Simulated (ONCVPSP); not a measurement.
**Eu (Z = 63) ONCV: all-electron and pseudo phase curves**

Eu, optimised norm-conserving Vanderbilt (ONCV), made with ONCVPSP 4.0.1 (revPBE, scalar-relativistic). Core [Kr] 4d10 4f6, reference 5s2 5p6 5d1 6s1.5 6p0.5. Waves: 5s+6s: rc 1.75 bohr, ncon 3, nbas 8, qcut 5.7 1/bohr, 3 projectors, debl 3 Ha; 5p+6p: rc 2.30 bohr, ncon 3, nbas 8, qcut 7 1/bohr, 2 projectors; 5d: rc 3.60 bohr, ncon 4, nbas 9, qcut 4.4 1/bohr, 1 projector. Local part: polynomial inside 1.45 bohr (lpopt 5, dvloc0 0 Ha). Core correction: polynomial model core, fcfact 0.15.

The phase is arctan(r·R′/R) of the radial function R(r), unwrapped; energies in Ha, scanned from -3 to 5 Ha. A pole is an energy at which the radial function vanishes at the test radius. The pseudo phase is shifted by a multiple of π to meet the all-electron one at the reference energy, and phase errors are pseudo minus all-electron; the curves can meet again beyond the range given. Levels narrower than the energy grid can be missing from the lists of poles.

Problem. For each channel, where are the poles, and over which energies does the pseudopotential scatter like the atom?

Solution.

```tsv
channel	radius (bohr)	reference energy (Ha)	poles, all-electron	poles, pseudo	unbroken range about the reference energy with phases within 0.05 rad	phase error 1 Ha above the reference energy (rad)
s	1.77	-0.16	-0.77	-0.77	the whole range	-0.000
p	2.34	-0.06	-0.66, 4.09	-0.66, 3.90	below 4.8	-0.002
d	3.66	-0.11	0.03, 1.63, 4.24	0.03, 1.76, 4.34	below 0.4	+0.053
```

Phases in the s channel:

| E (Ha) | all-electron | pseudo |
| --- | --- | --- |
| -2.98 | 0.651 | 0.651 |
| -2.54 | -0.170 | -0.170 |
| -2.10 | -1.001 | -1.001 |
| -1.66 | -1.329 | -1.329 |
| -1.22 | -1.479 | -1.479 |
| -0.78 | -1.569 | -1.569 |
| -0.34 | -1.635 | -1.635 |
| 0.10 | -1.693 | -1.693 |
| 0.54 | -1.752 | -1.752 |
| 0.98 | -1.820 | -1.820 |
| 1.42 | -1.913 | -1.913 |
| 1.86 | -2.059 | -2.059 |
| 2.30 | -2.335 | -2.335 |
| 2.74 | -2.911 | -2.911 |
| 3.18 | -3.671 | -3.671 |
| 3.62 | -4.108 | -4.108 |
| 4.06 | -4.316 | -4.316 |
| 4.50 | -4.430 | -4.430 |
| 4.94 | -4.502 | -4.502 |

Timing: the ONCVPSP run behind this needed 7.2 s of wall time on one thread (processor not recorded).
